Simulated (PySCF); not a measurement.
PySCF was given this input:
```python
from pyscf import gto, scf, mcscf
import numpy

mol = gto.M(
    atom='''
C    -2.429649    0.312655   -0.425274
C    -1.189731    0.629290   -0.776991
Si    0.345164   -0.029200    0.042144
F     1.301381   -0.846369   -0.926809
F     1.289575    1.093060    0.649812
F     0.059775   -1.015259    1.251650
H    -2.635942   -0.368238    0.384032
H    -3.288406    0.722078   -0.932822
H    -0.935045    1.873267   -2.257543
''',
    basis='6-31g',
    charge=0,
    spin=0,
    verbose=3,
)

mf = scf.RHF(mol)
mf.kernel()
mc = mcscf.CASSCF(mf, 4, 6)
mc.fix_spin_(ss=0.0)
mc.kernel()
occ = numpy.linalg.eigvalsh(mc.fcisolver.make_rdm1(mc.ci, mc.ncas, mc.nelecas))[::-1]
ss = mc.fcisolver.spin_square(mc.ci, mc.ncas, mc.nelecas)[0]
print('natural occupations', occ.round(4), ' <S^2>', round(ss, 4))
```

What is the computed SCF-reference Mulliken (on the basis functions themselves) charges in atom order (CASSCF(6,4)/6-31G (PySCF))?

C1 -0.31, C2 -0.46, Si3 1.96, F4 -0.57, F5 -0.57, F6 -0.57, H7 0.22, H8 0.23, H9 0.07

What SCF-reference dipole moment does CASSCF(6,4)/6-31G give?

4.79 D

Predict the natural occupations of the active orbitals from CASSCF(6,4)/6-31G.

2.00, 2.00, 1.81, 0.19

What nuclear repulsion energy does CASSCF(6,4)/6-31G give?

313.4485 Eh

Estimate the total energy that CASSCF(6,4)/6-31G returns for this input.

-664.6190 Eh

What SCF-reference HOMO energy does CASSCF(6,4)/6-31G give?

-11.40 eV
